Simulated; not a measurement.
All-electron atom: Fr45+ in [Kr] 4d5 5s1 (not the ground configuration). Calculated with a radial shooting solver on a logarithmic mesh with Libxc functionals: scalar-relativistic Kohn-Sham, PBE, spin-polarised, spherical densities, point nucleus; open shells are filled with parallel spins first (spin-orbit coupling, left out, can overturn this in heavy ions).

Radial electron density D(r) = 4 pi r^2 rho(r):

```
   r/bohr * D(r) (the largest magnitude, 167, reaches the edge; | marks zero)
0.0009576 |    *
 0.001237 |      *
 0.001598 |         *
 0.002064 |             *
 0.002645 |                 *
 0.003417 |                       *
 0.004413 |                             *
 0.005701 |                                  *
 0.007306 |                                      *
 0.009437 |                                        *
  0.01219 |                                      *
  0.01575 |                                    *
  0.02018 |                                   *
  0.02607 |                                       *
  0.03367 |                                                *
  0.04349 |                                                      *
  0.05574 |                                                   *
    0.072 |                                           *
    0.093 |                                           *
   0.1201 |                                                 *
    0.154 |                                           *
   0.1989 |                         *
   0.2569 |                  *
   0.3318 |                  *
   0.4252 |          *
   0.5493 |  *
   0.7096 |*
   0.9166 *
    1.175 *
```

D(r) has 4 maxima, at r = 0.00951, 0.0453, 0.125, 0.299 bohr, and minima at 0.0188, 0.0818, 0.253 bohr, inside which lie 1.85, 10.94, 29.42 electrons.

The calculation behind this took 0.17 s on one thread (processor not recorded).
